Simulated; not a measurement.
Reactions of `[OH][GaH2]`.

Gas-phase electronic energies from the program, PBE0-D4/def2-TZVP geometries. CCSD(T)/CBS is the MP2 limit (def2-TZVPP, def2-QZVPP) plus CCSD(T) − MP2 in def2-TZVPP, frozen cores. This one scheme is used for every species. Double bonds are as drawn, so ΔE can hold a change between cis and trans. DFT in def2-TZVPP. Open shells (•) are unrestricted, without spin–orbit coupling. For Ga, Ge outer-core shells are correlated without core-valence functions, which leaves a few kJ/mol of doubt a bond. Scalar relativity is left out up to krypton. One conformer a species, not always the lowest.

```
                                                                   reaction  CCSD(T)/CBS(def2) (kcal/mol)
                       `[OH][GaH2]` + `F[C](F)F`• → `[O][GaH2]`• + `FC(F)F`                           9.5
      `[OH][GaH2]` + `[BH2][GeH2][PH2]` → `[PH2][GaH2]` + `[BH2][GeH2][OH]`                           6.7
           `[OH][GaH2]` + `B[SiH](O)[SiH3]` → `O[SiH]([SiH3])[GaH2]` + `BO`                             ?
   `[OH][GaH2]` + `C[SiH2][Si](F)(F)F` → `[OH][GaH][Si](F)(F)F` + `C[SiH3]`                          -3.0
        `[OH][GaH2]` + `B[CH2][AlH][OH]` → `B[CH2][GaH2]` + `[OH][AlH][OH]`                         -13.7
                 `[OH][GaH2]` + `C=C[CH2][GaH2]` → `[GaH2][GaH2]` + `C=CCO`                          29.3
`[OH][GaH2]` + `O=C[SiH](Cl)O[SiH3]` → `[OH][GaH][Cl]` + `O=C[SiH2]O[SiH3]`                             ?
               `[OH][GaH2]` + `C/C=N/C(C)=O` → `C[C](=O)[GaH2]` + `C/C=N/O`                             ?
       `[OH][GaH2]` + `F[SiH2]C[SiH3]` → `[OH][GaH][CH2][SiH3]` + `F[SiH3]`                           0.9
         `[OH][GaH2]` + `F[SiH2]N[SiH3]` → `F[SiH2][N]([SiH3])[GaH2]` + H₂O                           0.0
```

(1) Fill in the missing values. (An estimate is asked.)

Largest T1 diagnostic: 0.019, for `[O][GaH2]`•.

## Answers

(1) Computed: `[OH][GaH2]` + `B[SiH](O)[SiH3]` → `O[SiH]([SiH3])[GaH2]` + `BO`: -24.8 kcal/mol; `[OH][GaH2]` + `O=C[SiH](Cl)O[SiH3]` → `[OH][GaH][Cl]` + `O=C[SiH2]O[SiH3]`: -4.9 kcal/mol; `[OH][GaH2]` + `C/C=N/C(C)=O` → `C[C](=O)[GaH2]` + `C/C=N/O`: +65.1 kcal/mol.

Wall-clock times of runs on species here (3 to 13 atoms): PBE0-D4/def2-TZVPP single point (31 runs), 0.2 to 13 s each on 2 to 4 threads, plus one NVIDIA H100 GPU for one of the runs; PBE0-D4/def2-TZVP vibrational analysis (27 runs), 0.8 s to 5.5 min each on 2 to 4 threads, plus one NVIDIA H100 GPU for one of the runs. They ran on various AMD EPYC, Arm Neoverse and Intel Xeon processors (where recorded). Some hosts and some GPUs were shared with other jobs. The program was a development build.
